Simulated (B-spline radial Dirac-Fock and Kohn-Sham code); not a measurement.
Calculated with an atomic code on a B-spline grid, using Dirac-Fock energy differences between relaxed states, corrected for Breit and QED terms. Electron correlation is not included.

Question: Identify the element and charge state from the binding energies below (tabulated ground configuration; the least bound level is included).

```tsv
level	binding energy (eV)
M2	8921.7
M5	5698.4
N2	2515.1
N4	1558.0
N6	981.1
P1	222.1
P3	148.1
```

Answer: Hs⁸⁺: Z = 108 with 100 electrons, [Rn] 5f14.
